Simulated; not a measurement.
Reactions of BH4InO3 (`OB(O)[O][InH2]`).

Isolated molecules relaxed with PBE0-D4/def2-TZVP; ΔE leaves out vibrations. CCSD(T)/CBS adds triple-zeta CCSD(T) − MP2 to the extrapolated MP2 energy (def2 sets, frozen cores). This one scheme is used for every species, atoms too. For atomizations the MP2-based limit and the directly extrapolated one differ by several kJ/mol either way, and by 10 to 25 for some Ge, Se and Sn compounds, so smaller differences from it don't rank the levels. Functionals use def2-TZVPP. Open shells (•) are unrestricted, without spin–orbit coupling. Spin–orbit coupling would lower the free atoms: a little for B, O; strongly for In. def2 core potentials past Kr. For I, In outer-core shells are correlated without core-valence functions, so the limit isn't a true one: a few kJ/mol of doubt a bond, and 10 to 20 or more in all where bonds break to atoms. One conformer a species, not always the lowest. Close contacts that the SMILES don't draw, and that count in the energies: In···O 2.43 Å in `OB(O)[O][InH2]`.

```json
{"reaction": "`OB(O)[O][InH2]` + `CCO` → `CC[O][InH2]` + `OB(O)O`", "PBE0-D4 (eV)": "0.31", "MP2/CBS(def2) (eV)": "0.36", "ωB97X-V (eV)": "0.35", "B2PLYP (eV)": "0.32", "CCSD(T)/CBS(def2) (eV)": "0.36"}
{"reaction": "`OB(O)[O][InH2]` + `FCS` → `FC[S][InH2]` + `OB(O)O`", "PBE0-D4 (eV)": "-0.41", "MP2/CBS(def2) (eV)": "-0.30", "ωB97X-V (eV)": "-0.28", "B2PLYP (eV)": "-0.32", "CCSD(T)/CBS(def2) (eV)": "-0.26"}
{"reaction": "`OB(O)[O][InH2]` + `O[SiH3]` → `[SiH3][O][InH2]` + `OB(O)O`", "PBE0-D4 (eV)": "0.02", "MP2/CBS(def2) (eV)": "0.08", "ωB97X-V (eV)": "0.05", "B2PLYP (eV)": "0.01", "CCSD(T)/CBS(def2) (eV)": "0.08"}
{"reaction": "`OB(O)[O][InH2]` + `C[SiH3]` → `[SiH3][CH2][InH2]` + `OB(O)O`", "PBE0-D4 (eV)": "0.72", "MP2/CBS(def2) (eV)": "0.82", "ωB97X-V (eV)": "0.84", "B2PLYP (eV)": "0.83", "CCSD(T)/CBS(def2) (eV)": "0.84"}
{"reaction": "`OB(O)[O][InH2]` + CH₃NH₂ → `N[CH2][InH2]` + `OB(O)O`", "PBE0-D4 (eV)": "0.97", "MP2/CBS(def2) (eV)": "1.12", "ωB97X-V (eV)": "1.08", "B2PLYP (eV)": "1.07", "CCSD(T)/CBS(def2) (eV)": "1.12"}
{"reaction": "`OB(O)[O][InH2]` + `CCI` → `OB(O)CI` + `C[O][InH2]`", "PBE0-D4 (eV)": "2.19", "MP2/CBS(def2) (eV)": "2.36", "ωB97X-V (eV)": "2.22", "B2PLYP (eV)": "2.22", "CCSD(T)/CBS(def2) (eV)": "2.30"}
{"reaction": "`OB(O)[O][InH2]` → B• + 4 H• + In• + 3 O•", "PBE0-D4 (eV)": "34.79", "MP2/CBS(def2) (eV)": "36.34", "ωB97X-V (eV)": "35.24", "B2PLYP (eV)": "34.69", "CCSD(T)/CBS(def2) (eV)": "35.35"}
{"reaction": "`OB(O)[O][InH2]` + H₂S → `OB(O)S` + `[OH][InH2]`", "PBE0-D4 (eV)": "0.94", "MP2/CBS(def2) (eV)": "1.02", "ωB97X-V (eV)": "1.02", "B2PLYP (eV)": "0.99", "CCSD(T)/CBS(def2) (eV)": "1.06"}
{"reaction": "`OB(O)[O][InH2]` + `CNC` → `CN(C)B(O)O` + `[OH][InH2]`", "PBE0-D4 (eV)": "0.55", "MP2/CBS(def2) (eV)": "0.59", "ωB97X-V (eV)": "0.60", "B2PLYP (eV)": "0.58", "CCSD(T)/CBS(def2) (eV)": "0.61"}
{"reaction": "`OB(O)[O][InH2]` + HI → `[InH2][I]` + `OB(O)O`", "PBE0-D4 (eV)": "-1.05", "MP2/CBS(def2) (eV)": "-0.98", "ωB97X-V (eV)": "-0.92", "B2PLYP (eV)": "-0.96", "CCSD(T)/CBS(def2) (eV)": "-0.91"}
```

Largest T1 diagnostic: 0.017, for `[OH][InH2]`.

Wall-clock times of runs on species here (2 to 14 atoms): PBE0-D4/def2-TZVPP single point (22 runs), 0.25 to 4.9 s each on 2 to 4 threads; wB97X-V/def2-TZVPP single point (22 runs), 0.45 to 14 s each on 2 to 4 threads; PBE0-D4/def2-TZVP relaxation (22 runs), 0.6 to 96 s each on 2 to 4 threads; CCSD(T)/def2-TZVPP single point (22 runs), 0.3 s to 13 min each on 2 to 4 threads, plus one NVIDIA H100 GPU for 3 of the runs; PBE0-D4/def2-TZVP vibrational analysis (21 runs), 2.9 s to 5.3 min each on 2 to 4 threads. They ran on various AMD EPYC, Arm Neoverse and Intel Xeon processors (where recorded). Some hosts and some GPUs were shared with other jobs. The program was a development build.
